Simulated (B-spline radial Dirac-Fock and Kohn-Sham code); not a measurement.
Model: ΔSCF Dirac-Fock with Breit, self-energy and vacuum polarisation, finite nucleus, configuration average. Program: an atomic code on a B-spline grid. Free neutral atoms.

Q: Order these X-ray lines by photon energy, lowest first.
A. Cf Lγ1
B. Es Lγ1
C. Pa Lγ1
D. Rb Kβ1
E. At Lγ6
F. Fr Lγ1

A: D (14957.4 eV), E (16736.2 eV), F (17297.2 eV), C (19561.4 eV), A (24111.9 eV), B (24831.2 eV).

Values without a named source are computed, but for edge energies of neutral atoms, which are taken from tables.
